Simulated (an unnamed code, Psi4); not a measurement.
Input for the unnamed code:
Unnamed-code input:
```yaml
crystal:
  periodic: [false, false, false]
  atoms:
    - {symbol: C, position_ang: [-1.32804898, 0.28654700, -0.99739366]}
    - {symbol: N, position_ang: [-0.54716568, 0.48378375, 0.21435778]}
    - {symbol: C, position_ang: [-1.27371006, -0.02765360, 1.35459525]}
    - {symbol: C, position_ang: [0.78613441, -0.17415930, 0.13577455]}
    - {symbol: C, position_ang: [1.78528448, 0.75835967, -0.53003741]}
    - {symbol: O, position_ang: [0.85373228, -1.46358153, -0.02632778]}
    - {symbol: H, position_ang: [-2.29508084, 0.80576201, -0.92112488]}
    - {symbol: H, position_ang: [-0.77365157, 0.70545596, -1.83755124]}
    - {symbol: H, position_ang: [-1.52022664, -0.77971394, -1.20485894]}
    - {symbol: H, position_ang: [-0.69318679, 0.17802262, 2.25515176]}
    - {symbol: H, position_ang: [-1.44127628, -1.11674660, 1.29696746]}
    - {symbol: H, position_ang: [-2.24995037, 0.47050717, 1.43696649]}
    - {symbol: H, position_ang: [2.79662508, 0.38295767, -0.36175633]}
    - {symbol: H, position_ang: [1.65761230, 0.85615742, -1.62777069]}
    - {symbol: H, position_ang: [1.70147761, 1.76120120, -0.10353830]}
basis:
  gaussian:
    orbitals: def2-SVP
hamiltonian:
  xc: {name: wB97X}
total_charge: -1
magnetization: {spin_polarized: true, initial_magnetization: 1}
accuracy: high
```

**Question.** Convert this to an input for Psi4.

**Answer.** This is not unique; one that fits is 
```
memory 2 GB

molecule mol {
-1 2
  C    -1.328049    0.286547   -0.997394
  N    -0.547166    0.483784    0.214358
  C    -1.273710   -0.027654    1.354595
  C     0.786134   -0.174159    0.135775
  C     1.785284    0.758360   -0.530037
  O     0.853732   -1.463582   -0.026328
  H    -2.295081    0.805762   -0.921125
  H    -0.773652    0.705456   -1.837551
  H    -1.520227   -0.779714   -1.204859
  H    -0.693187    0.178023    2.255152
  H    -1.441276   -1.116747    1.296967
  H    -2.249950    0.470507    1.436966
  H     2.796625    0.382958   -0.361756
  H     1.657612    0.856157   -1.627771
  H     1.701478    1.761201   -0.103538
}

set basis def2-svp
set reference uks
set scf_type pk
set puream true
set d_convergence 1e-8
set dft_radial_points 99
set dft_spherical_points 590

energy('wb97x')
print_variables()
```

Both were run: the unnamed code gave -287.465568 Eh and Psi4 -287.465568 Eh, 0.000 mEh apart.
